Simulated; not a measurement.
`BB(C)O` + HCl → `BB(C)Cl` + H₂O at 400 K and 1 bar (ligand exchange at a B–O bond).

Isolated molecules relaxed with PBE0-D4/def2-TZVP; ΔE leaves out vibrations. CCSD(T)/CBS is the MP2 limit (def2-TZVPP, def2-QZVPP) plus CCSD(T) − MP2 in def2-TZVPP, frozen cores. This one scheme is used for every species. One conformer a species, not always the lowest.

| species | CCSD(T)/CBS energy (Eh) | H − E (kJ/mol) | S (J/(mol·K)) |
| --- | --- | --- | --- |
| `BB(C)O` | -166.44417 | 226.7 | 345.6 |
| HCl | -460.38127 | 29.6 | 195.4 |
| `BB(C)Cl` | -550.43734 | 189.7 | 353.9 |
| H₂O | -76.37941 | 69.8 | 198.6 |

H − E and S are ideal-gas, rigid-rotor, harmonic terms from PBE0-D4/def2-TZVP, for one conformer and one mirror image of each species. 1 Eh = 2625.50 kJ/mol, R = 8.31446 J/(mol·K).

**Question.** By hand: ΔE, ΔH, ΔS and ΔG.

**Answer.** ΔE = (-550.43734) + (-76.37941) − (-166.44417) − (-460.38127) = 0.00869 Eh = 22.8 kJ/mol. Δ(H − E) = 189.7 + 69.8 − 226.7 − 29.6 = 3.2, so ΔH = 26.0 kJ/mol. ΔS = 353.9 + 198.6 − 345.6 − 195.4 = 11.5 J/(mol·K). ΔG = 26.0 − 400 × (11.5)/1000 = 21.4 kJ/mol.

**Question.** By hand: the equilibrium constant, and the temperature at which ΔG would vanish if ΔH and ΔS stayed fixed.

**Answer.** log₁₀ K = −ΔG/(RT ln 10) = -2.8. ΔG = 0 at ΔH/ΔS = 2261 K, though so small a ΔS makes that figure unsure.

The number of gas molecules stays the same, so ΔS is small and ΔH decides. A doubt of 5 kJ/mol in ΔE shifts log₁₀ K by 0.7 here. Other conformers and mirror images would add mixing entropy, several J/(mol·K) or more a flexible species. Modes under 60 cm⁻¹, often nearly free rotors, make the harmonic entropy too high. These are equilibria of isolated gas molecules and say nothing of rates. Largest T1 diagnostic: 0.012 (customary marks: 0.02 for closed shells, 0.045 for open ones).

Wall times of runs on species here (2 to 10 atoms): CCSD(T)/def2-QZVPP single point (2 runs), 0.95 to 1.4 s each; PBE0-D4/def2-TZVPP single point (4 runs), 0.2 to 3.3 s each; MP2/def2-QZVPP single point (2 runs), 21 to 22 s each; PBE0-D4/def2-TZVP relaxation (4 runs), 0.65 to 60 s each; CCSD(T)/def2-TZVPP single point (4 runs), 0.25 to 74 s each; PBE0-D4/def2-TZVP vibrational analysis (4 runs), 0.8 s to 2.2 min each. They ran on 2 threads of Arm Neoverse V1 (where recorded). Some hosts were shared, and the program was a development build.
